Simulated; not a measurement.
Spin states of Li(OH), started from a rough parent molecule geometry. Each multiplicity (1, 3) was relaxed separately, from its own r2SCANh/def2-TZVP geometry; that of the singlet:

```xyz
3

Li    -0.8840    -0.7609    -0.7133
O      0.1358     0.1165     0.1092
H      0.7482     0.6445     0.6040
```

Charge 0. Energies are electronic, without zero-point terms. Runs at multiplicity 5 are not shown (unconverged, doubtful or too high), so this orders the listed states alone. The multiplicity alone is fixed; the spatial state is the one that the search reached.

**Question.** What spin state does frozen-core CCSD(T)/def2-TZVP (restricted for the singlet, unrestricted otherwise) prefer here?

**Answer.** Singlet < triplet. The singlet lies lowest; the triplet follows 92.1 kcal/mol above it.

```json
[
 {"state": "singlet", "ΔE (kcal/mol)": "0.0", "<S²> of the reference": "0.00", "point group": "C∞v", "bonding": "same bonds", "Hessian": "minimum"},
 {"state": "triplet", "ΔE (kcal/mol)": "92.1", "<S²> of the reference": "2.01", "point group": "Cs", "bonding": "same bonds", "Hessian": "minimum"}
]
```

- singlet: distances Li1–O2 1.578 Å.
- triplet: distances Li1–O2 2.027 Å.

Frozen core orbitals: 1, fewer than the noble-gas cores hold.
